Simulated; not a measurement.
Relaxations of different proposals for one formula. FH5O2Si2. Multiplicity 1 throughout.

A. O[SiH](O)[SiH2]F
B. O[Si](O)(F)[SiH3]
C. O[SiH2][Si@H](O)F
D. O[SiH2]O[SiH2]F

**Question.** Which start leads to the lowest structure found with PBE0/def2-TZVP, restricted?

**Answer.** D (final structure: same bonds; C1).

```
                                                                                             first stationary point  final structure  point group  ΔE (kcal/mol)
-  ----------------------------------------------------------------------------------------------------------------  ---------------  -----------  -------------
A                                                                                                 very flat minimum       same bonds           C1           33.5
B  first-order saddle (Cs; mode on H; against the end: another conformation, F–Si–O–H torsions 172° against 38/80°)       same bonds           C1           21.2
C                                                                                                           minimum       same bonds           C1           32.7
D                                                                                                           minimum       same bonds           C1            0.0
```

A symmetric start tends to keep its symmetry and may stop on a saddle point; such points were followed down their imaginary modes. ΔE is the electronic energy of the final structure above the lowest one found. Bonds are judged by distance (1.2 times the sum of covalent radii, 1.32 for bridging hydrogen, 1.5 where pieces are held stiffly; atoms across a flat four-ring of two O, N, S or halogen bridges, and doubly bridged s-block atoms, are not joined). These are local relaxations, not a global search. Each isomer stands in the conformation that its start led to.
